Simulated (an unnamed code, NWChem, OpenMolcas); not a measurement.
How basis sets differ on C7H8OSi (SMILES C1=C[C@H]2C=C[Si@H](C=C2)O1)

C7H8OSi has 17 atoms, charge 0, and is taken as a singlet. As SMILES, `C1=C[C@H]2C=C[Si@H](C=C2)O1`. Geometry: relaxed at GFN2-xTB.

```xyz
17

C    -0.7125   -1.7877    0.0000
C    -1.4632   -0.6930    0.0000
C    -0.9741    0.7465    0.0000
C    -0.1829    0.9935    1.2625
C     1.0436    0.5131    1.4314
Si    1.6361   -0.5533    0.0000
C     1.0436    0.5131   -1.4314
C    -0.1829    0.9935   -1.2625
O     0.6325   -1.8693    0.0000
H    -1.1740   -2.7696    0.0000
H    -2.5336   -0.8300    0.0000
H    -1.8528    1.3975    0.0000
H    -0.6883    1.5694    2.0289
H     1.5816    0.7002    2.3484
H     2.9336   -1.1934    0.0000
H     1.5816    0.7002   -2.3484
H    -0.6883    1.5694   -2.0289
```

Quantity: the dipole moment, in D. The values are calculated.

```csv
level,kind,program,value (D),CPU time
HF/STO-3G,Hartree–Fock,NWChem,1.09,–
HF/LANL2DZ (core potential),Hartree–Fock,NWChem,2.08,–
HF/3-21G,Hartree–Fock,unnamed code,1.78,5.9 s
HF/6-31G,Hartree–Fock,NWChem,2.14,–
HF/MIDI (Cholesky decomposition),Hartree–Fock,OpenMolcas,2.03,–
HF/def2-SVP,Hartree–Fock,unnamed code,1.39,22 s
HF/def2-SVP (RICD fitting),Hartree–Fock,OpenMolcas,1.39,–
HF/6-311+G**,Hartree–Fock,unnamed code,1.46,46 s
```

The values span 1.09 to 2.14 D. Sets without polarisation functions give poor dipoles. Without the sets that lack polarisation functions the rows with a basis span only 1.39 to 1.46 D. CPU times are rough (shared hosts, several kinds of processor): they show what a rung costs within a factor of a few.

Hardware for the timed runs behind this: 1 to 8 threads of various AMD EPYC, Arm Neoverse and Intel Xeon processors. The machines were shared, and the unnamed code was a development build.
